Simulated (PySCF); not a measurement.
Input for PySCF:
```python
from pyscf import gto, scf, dft, solvent

mol = gto.Mole()
mol.atom = '''
    B    -0.000000   -0.000000   -1.165988
    Cl    0.000000    0.000000    0.342938
'''
mol.basis = '6-31g*'
mol.charge = 1
mol.spin = 1
mol.verbose = 4
mol.build()

mf = dft.UKS(mol)
mf.xc = 'pbe'
mf = mf.PCM()
mf.with_solvent.method = 'IEF-PCM'
mf.with_solvent.eps = 19.264
mf.with_solvent.vdw_scale = 1.0
mf.kernel()
```

**Question.** What does this run give for the Mulliken (on the basis functions themselves) charges in atom order, nuclear repulsion energy, number of basis functions, total energy, HOMO energy?

**Answer.** 
The Mulliken (on the basis functions themselves) charges in atom order comes out as B1 0.50, Cl2 0.50 and the nuclear repulsion energy comes out as 29.8093 Eh. The number of basis functions is 32. The total energy is -484.4834 Eh. The HOMO energy comes out as -9.51 eV.

These values belong to the state on which the SCF converged, which isn't shown to be the lowest.
